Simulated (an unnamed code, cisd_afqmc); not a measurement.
Species: SnSiH$_{4}$, charge 0, singlet. Like other simple stannylenes, it has a singlet ground state; no result for the triplet is given here. SnSiH4 (SMILES [SiH3][SnH]).
B3LYP-D3(BJ)/def2-TZVP minimum from the unnamed code:
```xyz
6

Sn     0.0269     0.5370     0.4376
H     -0.3860     1.5294    -0.9817
Si    -0.0525    -1.5950    -1.1685
H      0.9353    -1.4461    -2.2725
H     -1.4004    -1.7244    -1.7876
H      0.2435    -2.8785    -0.4794
```
Charge 0, spin multiplicity 1.

Total energies in def2-SVP, 12 correlated electrons, 14 frozen orbitals. Open shells are spin-unrestricted; no spin-orbit coupling. Cores are frozen in correlated methods (noble-gas shells, and filled d and f shells in the p block). Past Kr the def2 sets carry scalar-relativistic core potentials. The Monte Carlo rows (phaseless AFQMC, CISD trial, step 0.005/hartree) carry one-sigma bars that omit the constraint's bias. Outlying blocks are dropped, and bars are widened where a walk drifts. Over all cases where full CI ran beside it in this data, AFQMC minus full CI had a median of +0.1 mEh and passed +0.4 mEh in a tenth of the cases. Spin-orbit terms, left out, reach several kcal/mol for Br and I, and more for heavier atoms. The restricted determinant of H4SiSn ([SiH3][SnH], singlet) is unstable towards broken spin symmetry in at least one set run.

The bar of a AFQMC/CISD walk is widened from 0.33 to about 0.5 mEh, since its error had not levelled off in the blocking analysis, or few joins of blocks were possible.

```json
[
 {"method": "HF", "program": "unnamed code", "energy (Eh)": "-504.48273", "minus CCSDTQ (mEh)": "222.98"},
 {"method": "MP2", "program": "unnamed code", "energy (Eh)": "-504.65477", "minus CCSDTQ (mEh)": "50.94"},
 {"method": "CCSD", "program": "unnamed code", "energy (Eh)": "-504.69900", "minus CCSDTQ (mEh)": "6.71"},
 {"method": "CCSD(T)", "program": "unnamed code", "energy (Eh)": "-504.70434", "minus CCSDTQ (mEh)": "1.37"},
 {"method": "CCSDT(Q)", "program": "unnamed code", "energy (Eh)": "-504.70567", "minus CCSDTQ (mEh)": "0.03"},
 {"method": "CCSDTQ", "program": "unnamed code", "energy (Eh)": "-504.70571", "minus CCSDTQ (mEh)": "0.00"},
 {"method": "AFQMC/CISD", "program": "cisd_afqmc", "energy (Eh)": "-504.7056 ± 0.0005", "minus CCSDTQ (mEh)": "0.1 ± 0.5"}
]
```

Rough core times of the unnamed code's runs on a shared machine: CCSD(T) under 20 s, CCSDT(Q) 30 s, CCSDTQ 40 min.
